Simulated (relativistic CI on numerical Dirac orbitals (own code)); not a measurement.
# What each ingredient does to the levels of Lv XXXVIII

Base calculation: Dirac-Coulomb-Breit CI, orbitals from a KLI potential per configuration, a model potential for QED, unscaled Slater integrals.

Configurations in the expansion (outside the closed core [Kr] 4d10 4f14): 5s2 5p6 5d10 5f, 5s2 5p6 5d10 6s, 5s2 5p6 5d10 5g, 5s2 5p6 5d9 5f2, 5s2 5p6 5d10 6p, 5s2 5p6 5d9 5f 6s, 5s2 5p6 5d9 5f 5g, 5s2 5p6 5d10 6d, 5s2 5p5 5d10 5f2, 5s2 5p6 5d9 5f 6p, 5s2 5p6 5d10 6f, 5s2 5p6 5d10 7s, 5s2 5p5 5d10 5f 5g, 5s2 5p6 5d10 7p, 5s 5p6 5d10 5f2, 5s2 5p6 5d10 6g, 5s2 5p6 5d10 7d, 5s2 5p5 5d10 5f 6s, 5s2 5p6 5d10 8s. Double excitations out of closed p, d and f shells are left out; levels of such configurations are missing from the list, as are those of other unlisted configurations, and high levels can miss mixing partners.

Variants: (1) P86 correlation estimate. Shifts of the energy above 5s2 5p6 5d10 5f 2F°_5/2, in cm⁻¹, for the lowest level and the first level of each name with at least 55 % of one term (blank where a level changes its place among those of its configuration and J or its character, or is not in the variant):

```
                  Level     Base    Δ(1)
5s2 5p6 5d10 5f 2F°_5/2        0       0
5s2 5p6 5d10 5f 2F°_7/2    95558       0
 5s2 5p6 5d10 6s 2S_1/2   308811   +7915
5s2 5p6 5d10 6p 2P°_1/2   782705  +11375
 5s2 5p6 5d9 5f2 4F_3/2  1743514   +1421
5s2 5p6 5d10 6p 2P°_3/2  1769862  +11355
 5s2 5p6 5d9 5f2 4P_1/2  1814689   +1420
5s2 5p6 5d9 5f2 4K_15/2  1852195   +1420
5s2 5p6 5d9 5f2 2L_17/2  1875072   +1420
 5s2 5p6 5d9 5f2 2D_3/2  1884663   +1420
5s2 5p6 5d9 5f2 4K_17/2  1946343   +1420
```

At this charge transitions that keep the count of f electrons are usually good to a few per cent. Terms inside the open d or f shell come out 10 to 20 % too wide with unscaled integrals. Levels that differ in their count of f electrons can be misplaced by several ten thousand cm⁻¹, since the correlation energy of f electrons is missing or only estimated; rates across such gaps can be off by orders of magnitude.

Ionisation energy from one configuration of each of the two ions, the ground ones as tabulated or assumed: base 1157.1 eV; P86 correlation estimate 1159.16 eV.

LS names give the leading component of a level, which can be under half, so a name can repeat, a term be missing and a line seem to break the LS rules.

Two timed runs behind this needed 1.4 s of wall time each, on one thread of AMD EPYC 9B45 (Zen 5). The hosts were shared, so the times are rough.
